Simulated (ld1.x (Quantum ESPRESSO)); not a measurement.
**PBE ultrasoft dataset for Np (Z = 93), scalar-relativistic all-electron reference.**

```
Element                 : neptunium
Generator               : ld1.x (Quantum ESPRESSO) 7.5
Type                    : ultrasoft
Functional              : PBE
Relativity              : scalar-relativistic
Frozen core             : [Xe] 4f14
Valence charge          : 25
Reference configuration : 5d10 5f4 6s2 6p6 6d1 7s2 7p0
Partial waves           : 6s (bound): rcut 1.80, rcutus 2.45 bohr; 7s (bound): rcut 1.80, rcutus 2.45 bohr; 6p (bound): rcut 2.30, rcutus 2.65 bohr; 7p (bound, empty): rcut 2.30, rcutus 2.65 bohr; 5d (bound): rcut 1.25, rcutus 1.60 bohr; 6d (bound): rcut 1.25, rcutus 1.60 bohr; 5f (bound): rcut 1.25, rcutus 1.40 bohr; 5f channel at 2.8 Ry: rcut 1.25, rcutus 1.40 bohr
Local potential         : all-electron potential smoothed inside 1.25 bohr (lloc = -1)
Core correction         : none
Augmentation charge     : built from norm-conserving waves at rcut, not smoothed further
```

All-electron outer shells of the reference configuration (PBE, scalar-relativistic, ld1.x):

```json
{"shell": "5s", "level (eV)": "-326.00", "outermost node (bohr)": "0.37", "outermost maximum (bohr)": "0.62"}
{"shell": "5p", "level (eV)": "-217.36", "outermost node (bohr)": "0.40", "outermost maximum (bohr)": "0.69"}
{"shell": "5d", "level (eV)": "-104.66", "outermost node (bohr)": "0.42", "outermost maximum (bohr)": "0.78"}
{"shell": "6s", "level (eV)": "-49.96", "outermost node (bohr)": "0.76", "outermost maximum (bohr)": "1.32"}
{"shell": "6p", "level (eV)": "-23.99", "outermost node (bohr)": "0.87", "outermost maximum (bohr)": "1.58"}
{"shell": "7s", "level (eV)": "-4.30", "outermost node (bohr)": "1.71", "outermost maximum (bohr)": "3.42"}
{"shell": "5f", "level (eV)": "-4.27", "outermost node (bohr)": "0.43", "outermost maximum (bohr)": "1.02"}
{"shell": "6d", "level (eV)": "-2.26", "outermost node (bohr)": "1.05", "outermost maximum (bohr)": "2.35"}
{"shell": "7p", "level (eV)": "-1.14", "outermost node (bohr)": "2.17", "outermost maximum (bohr)": "4.92"}
```

(1) Is the overlap operator S = 1 + Σ q|β⟩⟨β| positive definite (Bessel basis up to 400 Ry)?

## Answers

(1) No: its lowest eigenvalue is -0.565, in the p channel, so the generalised eigenproblem breaks down once the basis is large enough.

Its largest configuration-test error is +392 meV (5d10 5f4 6s2 6p6 6d1 7s1 7p0). Test run stopped at test 2 of 7 (negative rho).

An occupied level of the Bessel-basis test differs from the generator's by 0.84 Ry, so cutoffs and ghosts were not judged. Its overlap operator is not positive definite in a basis up to 400 Ry (lowest eigenvalue s -0.11, p -0.56), so the file is unfit for use: the generalised eigenproblem breaks down once the basis is large enough, and its test numbers describe a broken file. The potential misses its own reference levels by up to 3.5 eV, so it is not fit for use.

Timing: the calculation behind this took 1.8 s of wall time on one thread (processor not recorded).
